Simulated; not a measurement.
Molecule: C4H8F, net charge 0, doublet state. It need not be the lowest isomer of its formula. 
Coordinates optimised at B3LYP-D3(BJ)/def2-TZVP:
SMILES: C(C)C[CH]F
```xyz
13

C      2.3583     0.0081     0.0880
C      0.9293    -0.4934    -0.0917
C     -0.0764     0.6623    -0.2804
C     -1.4796     0.2271    -0.4305
F     -2.0400    -0.3366     0.6674
H      2.6869     0.5841    -0.7805
H      2.4400     0.6553     0.9644
H      3.0550    -0.8214     0.2204
H      0.6268    -1.0828     0.7768
H      0.8726    -1.1596    -0.9570
H      0.0014     1.3409     0.5768
H      0.1950     1.2399    -1.1690
H     -1.9075    -0.1521    -1.3512
```
Charge 0, spin multiplicity 2.

Quantity: atomisation energy (electronic, to ground-state atoms), in kcal/mol. Valence correlation only, unless marked. Open shells are spin-unrestricted. No spin-orbit coupling. Non-relativistic. The coupled-cluster limit lacks core correlation, which all-electron functionals hold. Basis-set limits of correlation are two-point, X^-3; Hartree-Fock from the larger set. The bracket is a focal-point correction in the basis named.

```json
[
 {"level": "HF/6-31G", "program": "unnamed code", "atomisation energy (kcal/mol)": "860.5"}
]
```

Predict the RI-MP2/CBS(cc-pVTZ,cc-pVQZ)+[CCSD(T)-MP2]/cc-pVTZ result.

1202.0 kcal/mol
